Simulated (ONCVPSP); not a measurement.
# americium (Am): excitation energies, all-electron against ONCV

```json
{
 "Element": "americium",
 "Generator": "ONCVPSP 4.0.1",
 "Type": "optimised norm-conserving Vanderbilt (ONCV)",
 "Functional": "PBEsol",
 "Relativity": "scalar-relativistic",
 "Frozen core": "[Xe] 4f14 5d10",
 "Valence charge": "17",
 "Reference configuration": "5f7 6s2 6p6 6d0.5 7s1.5",
 "Partial waves": "6s+7s: rc 2.30 bohr, ncon 4, nbas 9, qcut 6.6 1/bohr, 2 projectors; 6p: rc 2.95 bohr, ncon 3, nbas 6, qcut 4.3 1/bohr, 2 projectors, debl 3.9 Ha; 6d: rc 4.00 bohr, ncon 4, nbas 9, qcut 3.5 1/bohr, 2 projectors, debl 1.5 Ha; 5f: rc 1.55 bohr, ncon 4, nbas 8, qcut 9 1/bohr, 2 projectors, debl 2.3 Ha",
 "Local potential": "polynomial inside 1.45 bohr (lpopt 5, dvloc0 6 Ha)",
 "Core correction": "polynomial model core, fcfact 0.65"
}
```

Energies are relative to the spin-unpolarised reference configuration 5f7 6s2 6p6 6d0.5 7s1.5; without spin polarisation the order of configurations can differ from experiment. Not all tests gave a result: 1 of 4 tests not solved or not reliable.

| valence configuration | charge | ΔE all-electron (eV) | error AE − PS (meV) |
| --- | --- | --- | --- |
| 5f7 6s2 6p6 6d0 7s2 | 0 | -1.359 | +2.0 |
| 5f7 6s2 6p6 6d0 7s1 | +1 | 5.060 | -2.0 |
| 5f7 6s1 6p6 6d0 7s2 | +1 | 54.753 | -45 |

Note: no bound ghost flagged; GHOST(+) flagged for s at 119.2 eV.

Run time: the ONCVPSP run behind this took 6.7 s of wall time on one thread (processor not recorded).
